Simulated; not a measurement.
Q: Isoelectronic series with 27 electrons, each ion in its NIST ground configuration. Calculated with a radial shooting solver on a logarithmic mesh with Libxc functionals: Dirac Kohn-Sham, PBEsol, spin-unpolarised, spherical densities, finite nucleus; open shells fill j = l - 1/2 first; Fermi nuclear charge, rms radius of each element as measured or else 0.836 A^(1/3) + 0.57 fm. Total energies (hartree) and orbital eigenvalues (hartree):

ion,configuration,E (hartree),3d5/2,3d3/2,3p3/2,3p1/2
Co,[Ar] 3d7 4s2,-1391.93836,-0.29870,-0.30576,-2.38330,-2.45149
Ge5+,[Ar] 3d9,-2090.23233,-3.82196,-3.84559,-6.98247,-7.14402
Rb10+,[Ar] 3d9,-2945.19025,-10.90526,-10.96759,-15.25655,-15.60774
Mo15+,[Ar] 3d9,-3958.86798,-20.89660,-21.03016,-26.47132,-27.15216
Te25+,[Ar] 3d9,-6477.21080,-49.34517,-49.77866,-57.53667,-59.54411
La30+,[Ar] 3d9,-7991.6161,-67.76370,-68.46265,-77.39320,-80.55933
Sm35+,[Ar] 3d9,-9684.3232,-88.97047,-90.04116,-100.1582,-104.9523
Ho40+,[Ar] 3d9,-11562.9984,-112.9653,-114.5398,-125.8602,-132.8853
Hf45+,[Ar] 3d9,-13636.7262,-139.7506,-141.9898,-154.5333,-164.5569
Ir50+,[Ar] 3d9,-15916.5280,-169.3305,-172.4278,-186.2167,-200.2092
Pb55+,[Ar] 3d9,-18415.5283,-201.7105,-205.8950,-220.9543,-240.1387
Fr60+,[Ar] 3d9,-21149.5706,-236.8971,-242.4378,-258.7948,-284.7111
U65+,[Ar] 3d9,-24138.5138,-274.8976,-282.1069,-299.7912,-334.3839
Bk70+,[Ar] 3d9,-27408.1679,-315.7190,-324.9569,-344.0007,-389.7393
No75+,[Ar] 3d9,-30988.1166,-359.3697,-371.0486,-391.4857,-451.5254
Bh80+,[Ar] 3d9,-34919.0053,-405.8572,-420.4458,-442.3119,-520.7352

Estimate the row of Ag20+ ([Ar] 3d9).

A: E (hartree) -5134.74363; 3d5/2 -33.71901; 3d3/2 -33.97063; 3p3/2 -40.56675; 3p1/2 -41.77551.

Cost: 17 timed runs behind this needed 0.06 to 0.1 s of wall time each (median 0.07 s), on one thread (processor not recorded).
